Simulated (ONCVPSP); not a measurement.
# Am ONCV: all-electron and pseudo phase curves

americium, optimised norm-conserving Vanderbilt (ONCV), made with ONCVPSP 4.0.1 (PBE, non-relativistic). Core [Xe] 4f14 5d10, reference 5f6 6s2 6p6 6d1 7s2. Waves: 6s+7s: rc 2.30 bohr, ncon 4, nbas 8, qcut 5.2 1/bohr, 2 projectors; 6p: rc 2.60 bohr, ncon 4, nbas 8, qcut 6.3 1/bohr, 2 projectors, debl 1.3 Ha; 6d: rc 3.25 bohr, ncon 5, nbas 9, qcut 4.3 1/bohr, 1 projector; 5f: rc 1.35 bohr, ncon 5, nbas 9, qcut 14.6 1/bohr, 2 projectors, debl 0.3 Ha. Local part: polynomial inside 1.20 bohr (lpopt 5, dvloc0 0 Ha). Core correction: Teter function, fcfact 4.75, rcfact 1.55.

In the f channel the program set the typed energies aside and used -0.501, 0.250 Ha.

The phase is arctan(r·R′/R) of the radial function R(r), unwrapped; energies in Ha, scanned from -3 to 5 Ha. A pole is an energy at which the radial function vanishes at the test radius. The pseudo phase is shifted by a multiple of π to meet the all-electron one at the reference energy, and phase errors are pseudo minus all-electron; the curves can meet again beyond the range given. Levels narrower than the energy grid can be missing from the lists of poles. Where the grid stepped over a known ghost or core level, its pole and its step of π were put in at the level’s energy.

```tsv
channel	radius (bohr)	reference energy (Ha)	poles, all-electron	poles, pseudo	unbroken range about the reference energy with phases within 0.05 rad	phase error 1 Ha above the reference energy (rad)
s	2.34	-0.13	-1.04, 4.29	-1.04, 4.02	below 4.8	-0.003
p	2.64	-0.88	-0.59, 3.39	-1.67, -0.59, 3.37	above -1.7	+0.000
d	3.29	-0.14	0.14, 2.49	0.12, 0.30, 2.62	below 0.2	-2.894
f	1.37	-0.50	1.01	1.01	the whole range	+0.000
```

Note: ghosts flagged at negative energy: s at -288.2 eV, p at -45.5 eV; GHOST(+) flagged for d at 6.6 eV. A true bound ghost makes a file unfit for plane-wave use.

Phases in the d channel:

```csv
E (Ha),all-electron,pseudo
-2.98,1.425,1.425
-2.54,1.410,1.410
-2.10,1.390,1.390
-1.66,1.359,1.359
-1.22,1.307,1.307
-0.78,1.182,1.181
-0.34,0.253,0.244
0.10,-1.536,-1.552
0.54,-1.840,-4.916
0.98,-2.984,-5.637
1.42,-4.402,-7.449
1.86,-4.602,-7.714
2.30,-4.686,-7.808
2.74,-4.747,-7.870
3.18,-4.819,-7.933
3.62,-4.978,-8.044
4.06,-6.418,-8.672
4.50,-7.603,-10.664
4.94,-7.741,-10.866
```

The phases are scanned on a grid, which can step over a narrow ghost, so a range of agreement may be shorter than given.

The ONCVPSP run behind this took 6.4 s (wall time) on one thread (processor not recorded).
